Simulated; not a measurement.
Species: the ytterbium ion Yb53+. Configuration: [Ne] 3s2 3p5 (the NIST ground configuration). Method: Dirac Kohn-Sham, exchange-only PBE, spin-unpolarised, spherical densities, finite nucleus; open shells fill j = l - 1/2 first; Fermi nuclear charge, rms radius 5.3108 fm; computed with a radial shooting solver on a logarithmic mesh with Libxc functionals.

Normalised radial functions P(r) = r R(r) (large component), r in bohr:

```
   r/bohr * 1s1/2, o 2s1/2 (the largest magnitude, 6.1, reaches the edge; | marks zero, & curves that meet)
 0.001237                             |  o    *
 0.001535                             |   o     *
 0.001905                             |   o      *
 0.002365                             |    o       *
 0.002935                             |     o        *
 0.003642                             |     o          *
 0.004521                             |      o            *
  0.00561                             |       o             *
 0.006963                             |       o               *
 0.008642                             |       o                 *
  0.01073                             |       o                  *
  0.01331                             |      o                   *
  0.01652                             |     o                   *
   0.0205                             |  o                    *
  0.02545                             o                   *
  0.03158                         o   |               *
   0.0392                    o        |          *
  0.04865                o            |      *
  0.06038              o              |   *
  0.07554             o               | *
  0.09375               o             |*
   0.1164                   o         *
   0.1444                       o     *
   0.1792                          o  *
   0.2224                            o*
   0.2761                             &
   0.3426                             &
   0.4252                             &
   0.5278                             &
    0.655                             &
```

1s1/2: eigenvalue -64952 eV, 0 radial nodes, <r> = 0.0197 bohr, 90 % of the charge inside 0.0357 bohr. 2s1/2: eigenvalue -14036.3 eV, 1 radial node at r = 0.0252 bohr, <r> = 0.0819 bohr, 90 % of the charge inside 0.128 bohr.

Run time: the calculation behind this took 0.05 s of wall time on one thread (processor not recorded).
